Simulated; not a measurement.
Reactions of H$_{5}$NOSSi, SMILES `N[SiH](O)S`.

Calculated with an electronic-structure code (gas phase, PBE0-D4/def2-TZVP geometries, no zero-point term in ΔE). CBS: MP2 limit from def2 TZ/QZ plus the TZ coupled-cluster correction, frozen cores. This one scheme is used for every species, atoms too. DFT in def2-TZVPP. B3LYP here is the variant with VWN-RPA as its local correlation; programs differ in this. Open shells (•) are unrestricted, without spin–orbit coupling. Spin–orbit coupling would lower the free atoms: a little for O, S, Si. One conformer a species, not always the lowest.

```tsv
reaction	CCSD(T)/CBS(def2) (kJ/mol)
`N[SiH](O)S` + CH₃NH₂ → `CN[SiH](N)S` + H₂O	35
`N[SiH](O)S` + `N[SiH](O)F` → `N[Si@H](F)O[Si@@H](N)O` + H₂S	?
`N[SiH](O)S` + HCl → `O[SiH](S)Cl` + NH₃	-41
`N[SiH](O)S` + `N[SiH](N)F` → `N[Si@H](O)N[Si@@H](N)F` + H₂S	?
`N[SiH](O)S` → `NO` + `[SiH]S`	566
`N[SiH](O)S` → `[SH]`• + `N[SiH]O`•	414
`N[SiH](O)S` → 5 H• + N• + O• + S• + Si•	3140
`N[SiH](O)S` + HCl → `N[SiH](S)Cl` + H₂O	-3
`N[SiH](O)S` + H₂O → `O[SiH](O)S` + NH₃	?
`N[SiH](O)S` + H₂S → `O[SiH](S)S` + NH₃	1
```

Fill in the missing values. (Best estimate.)

The program gave: `N[SiH](O)S` + `N[SiH](O)F` → `N[Si@H](F)O[Si@@H](N)O` + H₂S: -72.3 kJ/mol; `N[SiH](O)S` + `N[SiH](N)F` → `N[Si@H](O)N[Si@@H](N)F` + H₂S: -20.0 kJ/mol; `N[SiH](O)S` + H₂O → `O[SiH](O)S` + NH₃: -41.8 kJ/mol.

Largest T1 diagnostic: 0.016, for `[SiH]S`.

Wall-clock times of runs on species here (2 to 15 atoms): PBE0-D4/def2-TZVPP single point (19 runs), 0.2 to 9 s each on 2 to 4 threads, plus one NVIDIA H100 GPU for 2 of the runs; PBE0-D4/def2-TZVP vibrational analysis (16 runs), 0.8 s to 2.4 min each on 2 threads. They ran on various AMD EPYC and Arm Neoverse processors (where recorded). Some hosts and some GPUs were shared, and the program was a development build.
